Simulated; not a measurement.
Results at the PBE0-D4/def2-TZVP geometry: HOMO energy (B3LYP/def2-TZVPP) -7.32 eV; LUMO energy (B3LYP/def2-TZVPP) -1.31 eV; HOMO–LUMO gap (PBE0/def2-TZVPP) 6.42 eV.

Each molecule was computed in one conformer, which needn't be the lowest.

**Question.** Which molecule gave them?
A. `[AlH2][O]C[SiH2][SiH3]`
B. `NC#CCO`
C. `NC[SiH](N)F`
D. `N[SiH2][CH2][GeH3]`

**Answer.** A. The others give `N[SiH2][CH2][GeH3]`: -7.07, 0.11, 7.69; `NC#CCO`: -6.30, 0.34, 7.24; `NC[SiH](N)F`: -6.81, 0.35, 7.71.

B3LYP here is the variant with VWN-RPA as its local correlation; programs differ in this.

Wall times of runs on species here: PBE0-D4/def2-TZVP vibrational analysis (2 runs), 2.7 to 3.4 min each. They ran on 2 to 4 threads of Arm Neoverse V1 or Intel Xeon Platinum 8259CL. Shared hosts; development build.
